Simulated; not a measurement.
The astatine anion At-, [Rn], held by a Watson sphere: a shell of charge +1 at radius R that stands for the Madelung well of a crystal (potential energy -1/R inside, -1/r outside, in hartree with lengths in bohr). Calculated with a radial shooting solver on a logarithmic mesh with Libxc functionals: scalar-relativistic Kohn-Sham, PBE, spin-polarised, spherical densities, point nucleus. Response by self-consistent Sternheimer equations with the Hartree and adiabatic LDA kernel, the relativistic mass of each level held fixed and spin-orbit coupling left out. The sphere does not respond.

R (bohr)  e(5d) (eV)  e(6s) (eV)  e(6p) (eV)  <r> 6p (bohr)  sum of <r^2> (bohr^2)  X-ray form factor at sin(theta)/lambda = 0.3 1/angstrom  alpha (bohr^3)
2.68         -39.112     -19.547      -7.183          2.640                  84.78                                                   63.635           44.55
2.89         -38.900     -19.276      -7.008          2.667                  85.85                                                   63.646           46.95
3.8          -38.136     -18.280      -6.165          2.760                  89.79                                                   63.684           58.59
5.2          -37.080     -17.092      -4.970          2.834                  93.41                                                   63.699           75.49
5.95         -36.594     -16.585      -4.451          2.853                  94.47                                                   63.700           82.68

Time and hardware: 5 timed runs behind this took 0.43 to 0.48 s of wall time each (median 0.46 s), on one thread (processor not recorded).
